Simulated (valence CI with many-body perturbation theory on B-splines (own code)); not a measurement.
**Ds XLVIII in brief**

Computed by configuration interaction combined with many-body perturbation theory (CI+MBPT): three valence electrons over a frozen Dirac-Fock core [Kr] 4d10 4f14, radial functions for each j: 11 s, 11 p, 10 d, 8 f, 5 g, 2 h, with the one-electron correlation potential Σ1, the two-electron term Σ2, the three-electron term Σ3, Breit, model QED; selected CI, second order for the rest, scaled by the run's own slope (own B-spline code, finite nucleus).

No measured spectrum was set against this ion. As an estimate, large intervals hold to a few tenths of a per cent, small ones and those within an open d or f shell to about a per cent. The list stops below the first excitations out of the core. The start configuration was taken from a lighter ion of the sequence.

Levels are named by their leading jj configuration (3d3/2^4 stands for four electrons in 3d with j = 3/2), which in mixed levels can hold well under half, so a name can repeat and another be missing.

Rates and lifetimes use the calculated energies. Strong lines usually hold to 10 to 20 %, long lifetimes can be off by a factor of two.

Q: What is the ground level?

A: (5s^2 5p1/2) J=1/2, composition 100 % 5s2 5p 2P°, g = 0.658.

Q: Where does the other parity begin?

A: At (5s 5p1/2^2) J=1/2, 874700 cm⁻¹.

Q: Name the longest-lived excited levels whose lifetime is computed, and their main decay.

A: (5s^2 5p3/2) J=3/2 at 1956400 cm⁻¹ lives 3.70 ns, mostly by E1 to (5s 5p1/2^2) J=1/2.

Q: Among levels below 2973800 cm⁻¹, which E1 lines absorb most strongly from the ground level?

A: to (5s 5p1/2 5p3/2) J=3/2 at 3.487 nm, f = 0.937; to (5s 5p1/2 5p3/2) J=1/2 at 3.481 nm, f = 0.689; to (5s 5p1/2^2) J=1/2 at 11.43 nm, f = 0.125.

Q: What is the ionisation energy?

A: 2182.8 eV.

Q: How well does LS coupling describe the low levels?

A: Among the lowest 7 levels the leading LS term, summed over configurations, holds 76 % on average. For single configurations the figures are 75 % in LS and 99 % in jj coupling. Terms mix most in the J = 1/2 level at 874700 cm⁻¹, where the leading one holds 49 %.

Timing: the calculation behind this took 1.7 min (wall time) on one thread of Arm Neoverse V1. The host was shared with other jobs, which can slow a run.
